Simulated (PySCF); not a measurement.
This PySCF input asks for the NMR shieldings of SMILES BrB1CCCCCO1, C5H10BBrO; the geometry comes from GFN2-xTB.

```python
import basis_set_exchange as bse
import numpy as np
from pyscf import gto, dft
from pyscf.prop import nmr

atoms = """
Br   -0.231419    2.992010   -2.118385
B    -0.087751    1.619700   -0.810329
C    -1.387043    0.831696   -0.327558
C    -1.258955   -0.698844   -0.404056
C    -0.241931   -1.282125    0.576783
C     1.214316   -0.927841    0.268404
C     1.591552    0.517854    0.586880
O     1.153010    1.445717   -0.383093
H    -1.609339    1.099989    0.712644
H    -2.261603    1.129177   -0.912189
H    -2.233823   -1.142128   -0.186007
H    -0.989258   -0.990695   -1.422538
H    -0.336377   -2.370463    0.556830
H    -0.484886   -0.952479    1.590528
H     1.426938   -1.121397   -0.785690
H     1.863878   -1.572153    0.864627
H     2.680902    0.621484    0.618549
H     1.183030    0.806817    1.562943
"""
names = dict.fromkeys(["Br", "B", "C", "O", "H"], "pcSseg-1")
basis = {el: gto.basis.parse(bse.get_basis(n, elements=[el], fmt="nwchem")) for el, n in names.items()}
mol = gto.M(atom=atoms, basis=basis, charge=0, verbose=0)
mf = dft.RKS(mol, xc="PBE0")
mf.grids.level = 2
mf.grids.alignment = dft.numint.BLKSIZE   # the property module wants whole blocks of grid points
mf.conv_tol = 1e-9
mf.kernel()

calc = nmr.RKS(mf)   # GIAO
C = mf.mo_coeff
Co = C[:, mf.mo_occ > 0]
resp = mf.gen_response(singlet=True, hermi=2)
def vind(x):   # induced exchange potential for any number of trial vectors
    d = np.einsum("pi,xij,qj->xpq", C, 2 * x.reshape(-1, C.shape[1], Co.shape[1]), Co, optimize=True)
    return np.einsum("xpq,pi,qj->xij", resp(d - d.transpose(0, 2, 1)), C, Co, optimize=True).ravel()
mo1, _ = nmr.rhf.solve_mo1(calc, with_cphf=vind)
sigma = calc.kernel(mo1)
for i, s in enumerate(sigma):   # ppm
    w = np.linalg.eigvalsh((s + s.T) / 2)
    print("%2d %-2s iso %8.1f  s11 %8.1f  s22 %8.1f  s33 %8.1f" % (i, mol.atom_pure_symbol(i), w.mean(), *w))
```

Question: Give the expected output.

Answer: 
```
 0 Br iso   2319.5  s11   1846.3  s22   2380.4  s33   2731.7
 1 B  iso     53.7  s11     24.9  s22     55.2  s33     81.1
 2 C  iso    158.7  s11    149.3  s22    152.0  s33    174.9
 3 C  iso    159.1  s11    151.9  s22    155.7  s33    169.8
 4 C  iso    150.3  s11    144.8  s22    152.2  s33    153.9
 5 C  iso    150.3  s11    141.2  s22    151.2  s33    158.4
 6 C  iso    113.1  s11     85.1  s22    106.1  s33    148.0
 7 O  iso    124.5  s11    -25.5  s22     94.9  s33    304.1
 8 H  iso     30.6  s11     27.2  s22     29.6  s33     34.9
 9 H  iso     29.8  s11     24.1  s22     30.1  s33     35.1
10 H  iso     29.9  s11     24.0  s22     28.7  s33     37.0
11 H  iso     30.4  s11     26.6  s22     29.4  s33     35.3
12 H  iso     29.6  s11     24.1  s22     28.2  s33     36.4
13 H  iso     30.5  s11     27.0  s22     28.8  s33     35.6
14 H  iso     30.2  s11     27.6  s22     28.4  s33     34.7
15 H  iso     29.9  s11     24.5  s22     28.4  s33     36.8
16 H  iso     27.1  s11     21.7  s22     27.5  s33     32.2
17 H  iso     27.6  s11     23.9  s22     26.8  s33     32.2
```

These numbers come from an equivalent density-fitted implementation of the same equations, which agrees with the script to about 0.01 ppm for H and up to a few tenths of a ppm for heavy atoms, so last digits may differ.

Relativistic effects, spin–orbit coupling among them, are left out; they matter for Br and for the light atoms bonded to it.

Size and cost of the density-fitted run: 210 basis functions, 77 s wall time on 1 thread of an Arm Neoverse N1, shared host; peak memory 0.95 GiB.
